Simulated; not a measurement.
Q: All-electron calculation, scalar-relativistic Kohn-Sham, PBEsol, spin-polarised, spherical densities, point nucleus; open shells are filled with parallel spins first (spin-orbit coupling, left out, can overturn this in heavy ions). Program: a radial shooting solver on a logarithmic mesh with Libxc functionals. Each species is in its NIST ground configuration. Rank At4+, W4+, Au4+, Ir4+, Re4+, Ta4+, Hf4+, Pt4+, Hg4+, Pb4+, Rn4+, Tl4+, Os4+, Bi4+, Po4+ by mean radius of the outermost orbital (bohr), largest first.

A: At4+ 2.17, Rn4+ 2.08, Bi4+ 1.94, Po4+ 1.88, Ta4+ 1.73, W4+ 1.66, Re4+ 1.59, Os4+ 1.53, Ir4+ 1.48, Pt4+ 1.43, Au4+ 1.38, Hg4+ 1.34, Hf4+ 1.30, Tl4+ 1.30, Pb4+ 1.26.

Run times: 30 timed runs behind this took 0.34 to 0.44 s of wall time each (median 0.39 s), on one thread (processor not recorded).
